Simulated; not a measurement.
Reactions of BClGeH6Si (`[SiH3][BH][GeH2][Cl]`).

Gas-phase electronic energies from the program, PBE0-D4/def2-TZVP geometries. CCSD(T)/CBS adds triple-zeta CCSD(T) − MP2 to the extrapolated MP2 energy (def2 sets, frozen cores). This one scheme is used for every species. Functionals use def2-TZVPP. For Ge outer-core shells are correlated without core-valence functions, which leaves a few kJ/mol of doubt a bond. Scalar relativity is left out up to krypton. Each species was taken in one conformer, which may not be the lowest.

```tsv
reaction	CCSD(T)/CBS(def2) (kJ/mol)
`[SiH3][BH][GeH2][Cl]` + H–F → `FB[SiH3]` + `[Cl][GeH3]`	?
`[SiH3][BH][GeH2][Cl]` + CH₃OH → `COB[SiH3]` + `[Cl][GeH3]`	-146
`[SiH3][BH][GeH2][Cl]` + `O[BH][AlH2]` → `[AlH2][BH]O[SiH3]` + `[BH2][GeH2][Cl]`	-90
`[SiH3][BH][GeH2][Cl]` + `BOCO` → `BOCO[SiH3]` + `[BH2][GeH2][Cl]`	?
`[SiH3][BH][GeH2][Cl]` + `C=C(O)F` → `C=C(O)B[SiH3]` + `[F][GeH2][Cl]`	-147
`[SiH3][BH][GeH2][Cl]` + `F[SiH2]F` → `F[SiH](F)[SiH3]` + `[BH2][GeH2][Cl]`	3
`[SiH3][BH][GeH2][Cl]` + `NC(=O)[SiH2]F` → `N[C](=O)[GeH2][Cl]` + `F[SiH2]B[SiH3]`	17
`[SiH3][BH][GeH2][Cl]` + `BOCF` → `BOC(F)B[SiH3]` + `[Cl][GeH3]`	20
`[SiH3][BH][GeH2][Cl]` + HCl → `[SiH3]BCl` + `[Cl][GeH3]`	-93
`[SiH3][BH][GeH2][Cl]` + `C=C[SiH2]O` → `C=C[SiH2]O[SiH3]` + `[BH2][GeH2][Cl]`	?
```

**Question.** Fill in the missing values. (An estimate is asked.)

**Answer.** The program gave: `[SiH3][BH][GeH2][Cl]` + H–F → `FB[SiH3]` + `[Cl][GeH3]`: -127.9 kJ/mol; `[SiH3][BH][GeH2][Cl]` + `BOCO` → `BOCO[SiH3]` + `[BH2][GeH2][Cl]`: -91.5 kJ/mol; `[SiH3][BH][GeH2][Cl]` + `C=C[SiH2]O` → `C=C[SiH2]O[SiH3]` + `[BH2][GeH2][Cl]`: -114.9 kJ/mol.

Largest T1 diagnostic: 0.015, for `NC(=O)[SiH2]F`.

Wall times of runs on species here (2 to 13 atoms): PBE0-D4/def2-TZVPP single point (25 runs), 0.15 to 13 s each; PBE0-D4/def2-TZVP vibrational analysis (22 runs), 1.2 s to 6.1 min each. They ran on 2 to 4 threads of various AMD EPYC, Arm Neoverse and Intel Xeon processors (where recorded). Some hosts were shared, so the times are rough. The program was a development build.
